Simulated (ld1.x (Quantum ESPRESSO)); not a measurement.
Logarithmic derivatives: Pd (Z = 46), PAW

Pd, PAW, made with ld1.x (Quantum ESPRESSO) 7.5 (LDA (PZ), scalar-relativistic). Core [Ar] 3d10, reference 4s2 4p6 4d10 5s0 5p0. Waves: 4s (bound): rcut 1.25, rcutus 1.40 bohr; 5s (bound, empty): rcut 1.25, rcutus 1.40 bohr; 4p (bound): rcut 1.50, rcutus 2.10 bohr; 5p (bound, empty): rcut 1.50, rcutus 2.10 bohr; 4d (bound): rcut 1.30, rcutus 1.85 bohr; 4d channel at 1.75 Ry: rcut 1.30, rcutus 1.85 bohr. Local part: all-electron potential smoothed inside 1.35 bohr (lloc = -1). Core correction: Bessel-smoothed model core inside 0.65 bohr. Augmentation charge: BESSEL, radius 0.90 bohr.

The phase is arctan(r·u′/u) with u = r·R(r), unwrapped; energies in Ry, scanned from -8 to 5 Ry. A pole is an energy at which the radial function vanishes at the test radius. The pseudo phase is shifted by a multiple of π to meet the all-electron one at the reference energy, and phase errors are pseudo minus all-electron; the curves can meet again beyond the range given. Levels narrower than the energy grid can be missing from the lists of poles.

```csv
channel,radius (bohr),reference energy (Ry),"poles, all-electron","poles, pseudo",unbroken range about the reference energy with phases within 0.05 rad,phase error 1 Ry above the reference energy (rad)
s,2.29,-0.27,"-6.24, 3.73","-6.24, 3.86",the whole range,+0.002
p,2.29,-0.03,-3.67,"-3.65, -2.59, 3.65",-1.8 to 0.7,-0.145
d,2.29,-0.32,0.23,"-0.18, 0.32",-0.4 to -0.2,-3.124
```

The ghost test of this file was not conclusive. Its overlap operator is not positive definite in a basis up to 400 Ry (lowest eigenvalue s -10.63, p -0.72, d -0.71), so the file is unfit for use: the generalised eigenproblem breaks down once the basis is large enough, and its test numbers describe a broken file.

Phases in the d channel:

| E (Ry) | all-electron | pseudo |
| --- | --- | --- |
| -8.00 | 1.417 | 1.409 |
| -7.52 | 1.413 | 1.403 |
| -7.04 | 1.407 | 1.397 |
| -6.56 | 1.401 | 1.391 |
| -6.08 | 1.395 | 1.383 |
| -5.60 | 1.387 | 1.375 |
| -5.12 | 1.379 | 1.365 |
| -4.64 | 1.369 | 1.353 |
| -4.16 | 1.357 | 1.340 |
| -3.68 | 1.343 | 1.323 |
| -3.20 | 1.325 | 1.302 |
| -2.72 | 1.301 | 1.274 |
| -2.24 | 1.268 | 1.234 |
| -1.76 | 1.215 | 1.170 |
| -1.28 | 1.109 | 1.043 |
| -0.80 | 0.759 | 0.633 |
| -0.32 | -0.970 | -0.970 |
| 0.16 | -1.540 | -4.634 |
| 0.64 | -1.690 | -4.813 |
| 1.12 | -1.781 | -4.916 |
| 1.60 | -1.865 | -5.006 |
| 2.08 | -1.971 | -5.110 |
| 2.56 | -2.139 | -5.254 |
| 3.04 | -2.468 | -5.485 |
| 3.52 | -3.146 | -5.888 |
| 4.00 | -3.869 | -6.471 |
| 4.48 | -4.231 | -6.967 |
| 4.96 | -4.406 | -7.256 |

Time and hardware: the calculation behind this took 1.3 s of wall time on one thread (processor not recorded).
